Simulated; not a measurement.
Results of a calculation; reference values are marked as such.
All-electron atom: Rn34+ in [Kr] 4d10 4f6. Level of theory: scalar-relativistic Kohn-Sham, exchange-only LDA, spin-polarised, spherical densities, point nucleus; open shells are filled with parallel spins first (spin-orbit coupling, left out, can overturn this in heavy ions) (a radial shooting solver on a logarithmic mesh with Libxc functionals).

Normalised radial functions P(r) = r R(r), r in bohr:

r,4d down,4f down
0.002403,0.0005,0.0000
0.003104,0.0009,0.0000
0.004009,0.0018,0.0000
0.005179,0.0035,0.0000
0.006744,0.0070,0.0001
0.008711,0.0137,0.0002
0.01125,0.0263,0.0004
0.01454,0.0497,0.0011
0.01878,0.0920,0.0028
0.02426,0.1649,0.0068
0.03133,0.2836,0.0162
0.0408,0.4682,0.0380
0.0527,0.7064,0.0832
0.06808,0.9637,0.1725
0.08794,1.1388,0.3341
0.1136,1.0697,0.5960
0.1467,0.6031,0.9621
0.1911,-0.2890,1.3897
0.2468,-1.2540,1.7139
0.3188,-1.8312,1.7782
0.4118,-1.7218,1.5006
0.532,-1.1060,0.9830
0.6872,-0.4664,0.4647
0.8948,-0.1116,0.1367
1.156,-0.0144,0.0235
1.493,-0.0008,0.0019
1.929,0.0000,0.0001

4d down: eigenvalue -1629.1 eV, 1 radial node at r = 0.177 bohr, <r> = 0.369 bohr, 90 % of the charge inside 0.541 bohr. 4f down (empty): eigenvalue -1333.9 eV, 0 radial nodes, <r> = 0.351 bohr, 90 % of the charge inside 0.531 bohr.

Time and hardware: the calculation behind this took 0.24 s on one thread (processor not recorded).
